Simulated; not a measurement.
Species: Zr3O6 started as a ring, charge 0, multiplicity 1, gas phase. Level: PBE-D3(BJ)/def2-TZVP // PBE-D3(BJ)/def2-SVP. The multiplicity was assumed; other spin states weren't computed. def2 core potentials replace the inner electrons of Zr. 1 Ha = 27.2114 eV.

Relaxed geometry of the parent:
```xyz
9

Zr     1.6192     0.3364    -0.3087
Zr    -1.1178     1.7786     0.0782
Zr    -1.0203    -1.3373     0.0294
O     -0.1292     0.4208     1.0739
O     -2.1360     0.3869    -0.6740
O      0.8460    -1.4770    -0.7071
O      3.2270     0.5068     0.4387
O      0.4081     2.0001    -0.9999
O     -1.6969    -2.6154     1.0694
```

```json
[
 {"state (all at the geometry of the parent)": "parent, N electrons", "total energy (Ha)": "-592.86990"},
 {"state (all at the geometry of the parent)": "N − 1 electrons", "total energy (Ha)": "-592.56363"},
 {"state (all at the geometry of the parent)": "N + 1 electrons", "total energy (Ha)": "-592.95074"}
]
```

Q: Work out the vertical ionisation energy, the vertical electron affinity, and from them the chemical potential μ = −(IE + EA)/2, the hardness η = IE − EA and the electrophilicity μ²/(2η).

A: IE = E(N − 1) − E(N) = 0.30627 Ha = 8.33 eV. EA = E(N) − E(N + 1) = 0.08084 Ha = 2.20 eV. Both are measured against an electron at rest far away. Fundamental gap IE − EA = 6.13 eV. The basis has no diffuse functions, which puts the anion too high, so the affinity is too small and the gap too large. μ = −(8.33 + 2.20)/2 = -5.27 eV. η = 6.13 eV. μ²/(2η) = 2.27 eV.
